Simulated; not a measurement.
`C[Si](N)N` radical, charge 0, multiplicity 2.

Q: Give a relaxed structure at PBE0-D4/def2-TZVP. (An estimate is asked.)

A: The calculation gave: 
```xyz
11

C     0.044    1.494   -0.517
Si    0.342   -0.361   -0.411
N     0.979   -0.640    1.168
N    -1.042   -1.369   -0.511
H    -0.410    1.755   -1.475
H     0.980    2.051   -0.426
H    -0.632    1.811    0.285
H     1.210   -1.581    1.445
H     1.627    0.021    1.567
H    -1.677   -1.497    0.262
H    -1.421   -1.685   -1.386
```
This is one stationary point; other conformers may exist.

Wall time of a run on this molecule: PBE0-D4/def2-TZVP vibrational analysis, 1.9 min. It ran on 4 threads of Arm Neoverse V2. Shared host; development build.
